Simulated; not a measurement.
System: H5BO, charge 0, singlet. H5BO (SMILES B.O).
B3LYP-D3(BJ)/def2-TZVP minimum from the program:
```
B
H 1 1.1992
H 1 1.1992 2 116.33
H 1 1.2046 2 115.76 3 140.99
O 1 1.7289 2 101.21 4 110.40
H 5 0.9663 1 109.03 2 -178.44
H 5 0.9663 6 107.34 1 -117.97
```

Total energies in cc-pVTZ, 14 correlated electrons, 2 frozen orbitals. Open shells are spin-unrestricted; no spin-orbit coupling. Cores are frozen in correlated methods. No relativity.

```
method    program  energy (Eh)  minus CCSDT(Q) (mEh)
--------  -------  -----------  --------------------
HF        unnamed   -102.46862                429.05
MP2       unnamed   -102.85978                 37.89
CCSD      unnamed   -102.88432                 13.35
CCSD(T)   unnamed   -102.89673                  0.94
CCSDT(Q)  unnamed   -102.89767                  0.00
```

Rough core times of the program's runs on a shared machine: CCSD(T) under 20 s, CCSDT(Q) 30 min.
